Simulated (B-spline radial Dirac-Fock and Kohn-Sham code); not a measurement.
Po⁷⁵⁺: eigenvalues, ΔSCF and the reference

System: Po⁷⁵⁺, configuration 1s2 2s2 2p5.

The density-functional columns are spherical, spin-unpolarised Dirac-Kohn-Sham results without Breit or QED terms: −ε is minus the orbital energy of the initial state and ΔSCF the difference of two total energies. The reference in the last column comes from Dirac-Fock ΔSCF + Breit + QED. All numbers are from an atomic code on a B-spline grid, in eV; a selection of levels is shown. For the 1s level of heavy atoms much of the gap between ΔSCF and the reference is the Breit and QED part, -511.2 eV here; for other levels the error of the functional can be larger.

```
level    LDA −ε  LDA ΔSCF  Dirac-Fock
    K  100787.2  101526.1    101004.4
   L1   23959.8   24143.8     24132.3
 L2,3   21766.3   21970.2     21915.3
```

Values without a named source are computed, but for edge energies of neutral atoms, which are taken from tables.
